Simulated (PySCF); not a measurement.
Constitutional and geometric isomers with formula C3H4Cl2. Isolated molecules, 0 K electronic values unless said otherwise. Strings in code marks are SMILES.

The HOMO from two functionals at the same geometries (B3LYP-D3(BJ)/def2-TZVP), both in PySCF: PBE-D3(BJ)/def2-TZVP and M06-2X/def2-TZVP. 

```csv
species,M06-2X/def2-TZVP (eV)
`C(=C(\Cl)C)/Cl`,-8.36
`ClC1(Cl)CC1`,-9.18
`ClC(=CC)Cl`,-8.40
```

### Question
What does PBE-D3(BJ)/def2-TZVP give for each?

### Answer

- `C(=C(\Cl)C)/Cl`: -5.99
- `ClC1(Cl)CC1`: -6.59
- `ClC(=CC)Cl`: -6.03
Over these rows, drawn at random from the members with no instability flagged (it was tested for open shells, ions and some series alone), PBE minus M06-2X: mean +2.44 eV, from +2.37 eV to +2.58 eV.
